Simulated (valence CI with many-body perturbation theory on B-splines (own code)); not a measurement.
E1 line list for Rn3+

Calculated by configuration interaction combined with many-body perturbation theory (CI+MBPT): five valence electrons over a frozen Dirac-Fock core [Xe] 4f14 5d10, a basis of 11 s, 11 p, 10 d, 8 f, 5 g, 2 h functions for each j, with the one-electron correlation potential Σ1, the two-electron term Σ2, the three-electron term Σ3, Breit, model QED; selected CI, second order for the rest, scaled by the run's own slope (own B-spline code, finite nucleus).

No measured spectrum was set against this ion. As an estimate, levels hold to about 250 cm⁻¹ or 0.2 % of their energy and the worst to 1 %, as in measured heavy ions of charge 2 to 7; those with d or f electrons hold less well. Among the levels kept, up to 2600 cm⁻¹ of a level comes from second order outside the variational space, and about a tenth of that is noise between levels of different J, which matters for small intervals.

Lines 101 to 150 of 597 in falling wavelength, among levels below 262462 cm⁻¹, chosen from the strongest by gf and those to the six lowest levels. Wavelengths and rates use the calculated energies, so an error of 300 cm⁻¹ moves a line at 7495 Å by 2.2 % and its rate by three times that or more. Electric multipoles are in the length gauge, E1 and E2 with the static RPA response of the core. Weak lines are less certain than strong ones. Lines between different terms over intervals too small for the method are left out, as are lines whose strength nearly cancels. Where a level lies close to another of its J and parity, the split of strength between their lines is uncertain. The highest levels of a list are the least certain.

Levels are named by their leading jj configuration (3d3/2^4 stands for four electrons in 3d with j = 3/2), which in mixed levels can hold well under half, so a name can repeat and another be missing. Letters in brackets count levels of one name in rising energy.

| λ vac (Å) | Upper | Lower | A (s⁻¹) | S (a.u.) with core polarisation | S without |
| --- | --- | --- | --- | --- | --- |
| 7495 | (6s^2 6p3/2^2 7p3/2) J=3/2 [b] | (6s^2 6p1/2 6p3/2 8s) J=5/2 | 9.62e+06 | 8.00e+00 | 8.08e+00 |
| 7455 | (6s^2 6p1/2 6p3/2 8p3/2) J=5/2 [b] | (6s^2 6p1/2 6p3/2 7d5/2) J=5/2 [b] | 1.64e+07 | 2.01e+01 | 2.01e+01 |
| 7437 | (6s^2 6p1/2 6p3/2 8p1/2) J=3/2 [a] | (6s^2 6p1/2 6p3/2 8s) J=1/2 | 9.99e+06 | 8.11e+00 | 8.19e+00 |
| 7372 | (6s^2 6p1/2^2 9d3/2) J=3/2 | (6s^2 6p1/2^2 9p1/2) J=1/2 | 9.65e+07 | 7.63e+01 | 7.64e+01 |
| 7342 | (6s^2 6p1/2 6p3/2 8p3/2) J=7/2 | (6s^2 6p1/2 6p3/2 7d5/2) J=9/2 | 5.25e+07 | 8.20e+01 | 8.18e+01 |
| 7288 | (6s^2 6p1/2 6p3/2 8p1/2) J=3/2 [b] | (6s^2 6p1/2 6p3/2 8s) J=3/2 [b] | 1.18e+07 | 9.00e+00 | 9.05e+00 |
| 7236 | (6s^2 6p1/2 6p3/2 8p1/2) J=3/2 [a] | (6s^2 6p1/2 6p3/2 8s) J=3/2 [a] | 3.53e+07 | 2.64e+01 | 2.66e+01 |
| 7222 | (6s^2 6p1/2 6p3/2 8p3/2) J=3/2 [c] | (6s^2 6p1/2 6p3/2 7d5/2) J=5/2 [b] | 1.23e+07 | 9.12e+00 | 9.08e+00 |
| 7194 | (6s^2 6p1/2 6p3/2 8p1/2) J=5/2 | (6s^2 6p1/2^2 8d5/2) J=5/2 | 4.82e+06 | 5.31e+00 | 5.32e+00 |
| 7185 | (6s 6p1/2^2 6p3/2 7s) J=5/2 | (6s^2 6p1/2 6p3/2 8s) J=5/2 | 5.81e+06 | 6.38e+00 | 6.41e+00 |
| 7152 | (6s 6p1/2^2 6p3/2 7s) J=5/2 | (6s^2 6p1/2 6p3/2 7d5/2) J=3/2 [a] | 4.96e+06 | 5.38e+00 | 5.43e+00 |
| 6999 | (6s^2 6p1/2 6p3/2 8p3/2) J=5/2 [a] | (6s^2 6p1/2 6p3/2 7d3/2) J=5/2 [a] | 4.88e+06 | 4.95e+00 | 4.94e+00 |
| 6994 | (6s^2 6p1/2 6p3/2 8p1/2) J=5/2 | (6s^2 6p1/2 6p3/2 7d5/2) J=7/2 [a] | 9.64e+06 | 9.77e+00 | 9.76e+00 |
| 6948 | (6s^2 6p1/2 6p3/2 8p1/2) J=3/2 [b] | (6s^2 6p1/2 6p3/2 8s) J=5/2 | 2.85e+07 | 1.89e+01 | 1.91e+01 |
| 6841 | (6s^2 6p1/2^2 9d3/2) J=3/2 | (6s^2 6p1/2^2 7f5/2) J=5/2 | 3.14e+07 | 1.98e+01 | 1.97e+01 |
| 6771 | (6s^2 6p1/2 6p3/2 8p3/2) J=3/2 [c] | (6s^2 6p1/2 6p3/2 7d3/2) J=3/2 [b] | 1.17e+07 | 7.16e+00 | 7.18e+00 |
| 6721 | (6s^2 6p1/2 6p3/2 8p3/2) J=1/2 | (6s^2 6p1/2 6p3/2 7d3/2) J=1/2 [a] | 1.60e+07 | 4.80e+00 | 4.80e+00 |
| 6706 | (6s^2 6p1/2 6p3/2 6f5/2) J=3/2 [b] | (6s^2 6p1/2 6p3/2 8s) J=3/2 [b] | 1.64e+07 | 9.77e+00 | 9.84e+00 |
| 6678 | (6s^2 6p1/2^2 9d5/2) J=5/2 | (6s^2 6p1/2^2 7f7/2) J=7/2 | 2.72e+07 | 2.40e+01 | 2.39e+01 |
| 6670 | (5g9/2 6s^2 6p1/2^2) J=9/2 | (6s^2 6p1/2^2 6f7/2) J=7/2 | 9.66e+07 | 1.42e+02 | 1.42e+02 |
| 6582 | (6s^2 6p1/2 6p3/2 8p3/2) J=7/2 | (6s^2 6p1/2 6p3/2 7d3/2) J=7/2 | 1.62e+07 | 1.82e+01 | 1.82e+01 |
| 6524 | (6s^2 6p1/2 6p3/2 6f7/2) J=3/2 | (6s^2 6p1/2 6p3/2 8s) J=3/2 [b] | 9.37e+06 | 5.14e+00 | 5.14e+00 |
| 6373 | (5g7/2 6s^2 6p1/2^2) J=7/2 | (6s^2 6p1/2^2 6f5/2) J=5/2 | 1.06e+08 | 1.08e+02 | 1.09e+02 |
| 6352 | (6s 6p1/2^2 6p3/2 7s) J=5/2 | (6s^2 6p1/2 6p3/2 7d5/2) J=7/2 [a] | 1.25e+07 | 9.49e+00 | 9.46e+00 |
| 6225 | (6s^2 6p1/2 6p3/2 6f7/2) J=3/2 | (6s^2 6p1/2 6p3/2 7d5/2) J=3/2 [a] | 1.38e+07 | 6.58e+00 | 6.65e+00 |
| 6099 | (6s^2 6p1/2 6p3/2 8p3/2) J=3/2 [b] | (6s^2 6p1/2 6p3/2 8s) J=3/2 [b] | 2.74e+07 | 1.23e+01 | 1.23e+01 |
| 5998 | (6s^2 6p1/2 6p3/2 8p3/2) J=3/2 [a] | (6s 6p3/2^4) J=1/2 | 1.35e+07 | 5.77e+00 | 5.81e+00 |
| 5933 | (6s^2 6p1/2 6p3/2 8p3/2) J=5/2 [a] | (6s^2 6p1/2 6p3/2 8s) J=3/2 [a] | 8.14e+07 | 5.04e+01 | 5.08e+01 |
| 5859 | (6s^2 6p1/2 6p3/2 8p3/2) J=3/2 [b] | (6s^2 6p1/2 6p3/2 8s) J=5/2 | 1.05e+07 | 4.15e+00 | 4.18e+00 |
| 5844 | (6s^2 6p1/2 6p3/2 8p3/2) J=7/2 | (6s^2 6p1/2 6p3/2 8s) J=5/2 | 9.69e+07 | 7.64e+01 | 7.70e+01 |
| 5836 | (6s^2 6p1/2 6p3/2 8p3/2) J=3/2 [b] | (6s^2 6p1/2 6p3/2 7d5/2) J=3/2 [a] | 1.25e+07 | 4.90e+00 | 4.94e+00 |
| 5817 | (6s^2 6p1/2 6p3/2 8p3/2) J=3/2 [a] | (6s^2 6p1/2 6p3/2 8s) J=1/2 | 3.79e+07 | 1.47e+01 | 1.48e+01 |
| 5715 | (6s^2 6p1/2 6p3/2 8p3/2) J=1/2 | (6s 6p3/2^4) J=1/2 | 4.28e+07 | 7.89e+00 | 7.94e+00 |
| 5693 | (6s^2 6p1/2 6p3/2 8p3/2) J=3/2 [a] | (6s^2 6p1/2 6p3/2 8s) J=3/2 [a] | 4.86e+07 | 1.77e+01 | 1.78e+01 |
| 5671 | (6s^2 6p1/2 6p3/2 8p3/2) J=5/2 [b] | (6s^2 6p1/2 6p3/2 8s) J=3/2 [b] | 2.50e+07 | 1.35e+01 | 1.36e+01 |
| 5657 | (6s^2 6p1/2^2 8p3/2) J=3/2 | (6s^2 6p1/2^2 8s) J=1/2 | 1.35e+08 | 4.83e+01 | 4.87e+01 |
| 5596 | (6s^2 6p1/2 6p3/2 8p3/2) J=7/2 | (6s^2 6p1/2 6p3/2 7d5/2) J=5/2 [a] | 1.35e+07 | 9.32e+00 | 9.37e+00 |
| 5551 | (6s^2 6p1/2 6p3/2 8p3/2) J=1/2 | (6s^2 6p1/2 6p3/2 8s) J=1/2 | 4.03e+07 | 6.80e+00 | 6.87e+00 |
| 5535 | (6s^2 6p1/2 6p3/2 8p3/2) J=3/2 [c] | (6s^2 6p1/2 6p3/2 8s) J=3/2 [b] | 2.35e+07 | 7.87e+00 | 7.92e+00 |
| 5527 | (6s^2 6p1/2 6p3/2 8p1/2) J=5/2 | (6s^2 6p1/2 6p3/2 8s) J=3/2 [a] | 1.50e+07 | 7.48e+00 | 7.53e+00 |
| 5463 | (6s^2 6p1/2 6p3/2 8p3/2) J=5/2 [b] | (6s^2 6p1/2 6p3/2 8s) J=5/2 | 6.34e+07 | 3.06e+01 | 3.08e+01 |
| 5444 | (6s^2 6p1/2 6p3/2 8p3/2) J=5/2 [b] | (6s^2 6p1/2 6p3/2 7d5/2) J=3/2 [a] | 4.26e+07 | 2.04e+01 | 2.05e+01 |
| 5438 | (6s^2 6p1/2 6p3/2 8p3/2) J=1/2 | (6s^2 6p1/2 6p3/2 8s) J=3/2 [a] | 2.40e+07 | 3.81e+00 | 3.87e+00 |
| 5394 | (6s^2 6p1/2 6p3/2 8p3/2) J=7/2 | (6s^2 6p1/2^2 8d5/2) J=5/2 | 9.74e+06 | 6.04e+00 | 6.07e+00 |
| 5373 | (6s^2 6p1/2 6p3/2 7d3/2) J=5/2 [a] | (6s^2 6p1/2^2 8p3/2) J=3/2 | 4.01e+07 | 1.84e+01 | 1.85e+01 |
| 5337 | (6s^2 6p1/2 6p3/2 8p3/2) J=3/2 [c] | (6s^2 6p1/2 6p3/2 8s) J=5/2 | 2.54e+07 | 7.62e+00 | 7.70e+00 |
| 5335 | (6s^2 6p1/2^2 9s) J=1/2 | (6s^2 6p1/2^2 8p3/2) J=3/2 | 2.08e+08 | 3.12e+01 | 3.11e+01 |
| 5246 | (6s^2 6p1/2 6p3/2 8p3/2) J=5/2 [b] | (6s^2 6p1/2 6p3/2 7d5/2) J=5/2 [a] | 7.99e+06 | 3.42e+00 | 3.44e+00 |
| 5219 | (6s^2 6p1/2^2 8d3/2) J=3/2 | (6s^2 6p1/2^2 8p3/2) J=3/2 | 3.44e+07 | 9.66e+00 | 9.71e+00 |
| 5204 | (5f7/2 6s^2 6p3/2^2) J=7/2 [a] | (6s^2 6p3/2^2 6d5/2) J=5/2 [b] | 7.79e+06 | 4.33e+00 | 4.50e+00 |

Cost: the run behind this took 11 min of wall time on one thread of Intel Xeon at 2.3 GHz. The host was shared with other jobs.
